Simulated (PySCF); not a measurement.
**Finite-field polarisability of Ar²⁺ (argon, charge +2)**

[Ne] 3s2 3p4, high-spin 3P determinant. All numbers are calculated (PySCF 2.14, the non-relativistic Hamiltonian (point nucleus), in def2-TZVPPD (6s6p4d1f, 51 functions)). Frozen: [Ne]. Energy changes in a uniform field (μhartree):

| axis | F (au) | HF | MP2 | CCSD | CCSD(T) |
| --- | --- | --- | --- | --- | --- |
| x | 0.0064 | -98.852 | -97.054 | -96.449 | -96.349 |
| x | 0.0128 | -395.424 | -388.238 | -385.813 | -385.416 |
| y | 0.0066 | -101.429 | -100.846 | -100.592 | -100.586 |
| y | 0.0132 | -405.766 | -403.436 | -402.423 | -402.401 |

By symmetry the remaining axis equals x.

Q: Derive α along x at CCSD(T) from the two fields.

A: With ΔE = −αF²/2 − γF⁴/24, α = −(16 ΔE(F) − ΔE(2F))/(6F²) = 4.704 bohr³.

Q: And the mean polarisability at each level?

A: The components xx, yy, zz at CCSD(T) are 4.704, 4.618, 4.704, the third axis being equal by symmetry to one of the two computed. Means: HF 4.770, MP2 4.703, CCSD 4.679, CCSD(T) 4.676 bohr³.
